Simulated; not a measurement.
CH4Cl2MoO3, SMILES `C[O][Mo](=[O])([OH])([Cl])[Cl]`, relaxed with RKS PBE0-D4/def2-TZVP from a PBE-D4/def2-SVP geometry. The force threshold is 0.005 eV/Å; the program also tests the step.

The species carries charge 0 and has multiplicity 1. Mo: def2 effective core potential.

Start:

```xyz
11

C    -1.768   -0.807   -0.281
O    -0.858   -0.300    0.652
Mo    0.857    0.445    0.616
O     1.064    0.748    2.249
O     2.513    1.101   -0.007
Cl    1.561   -1.674   -0.089
Cl   -0.141    2.184   -0.600
H    -2.020   -0.015   -1.023
H    -2.689   -1.136    0.243
H    -1.311   -1.671   -0.817
H     2.792    1.124   -0.942
```

```
step  energy (eV)  largest force (eV/Å)  largest move (Å)
   1  -34137.5113                 1.405             0.000
   2  -34137.5877                 0.266             0.062
   3  -34137.5942                 0.092             0.023
   4  -34137.5954                 0.059             0.013
   5  -34137.5958                 0.072             0.015
   6  -34137.5962                 0.018             0.012
   7  -34137.5962                 0.011             0.004
   8  -34137.5962                 0.002             0.001
```

End:

```xyz
11

C    -1.749   -0.801   -0.296
O    -0.842   -0.292    0.632
Mo    0.844    0.442    0.617
O     1.056    0.743    2.224
O     2.468    1.076   -0.040
Cl    1.561   -1.663   -0.031
Cl   -0.136    2.199   -0.536
H    -2.003   -0.022   -1.023
H    -2.647   -1.125    0.231
H    -1.297   -1.651   -0.820
H     2.745    1.095   -0.960
```

It took 25 s on 2 threads of an AMD EPYC 7R13 on a shared host and a share of an NVIDIA H100 80 GB, with 0.94 GiB of host memory at the peak.
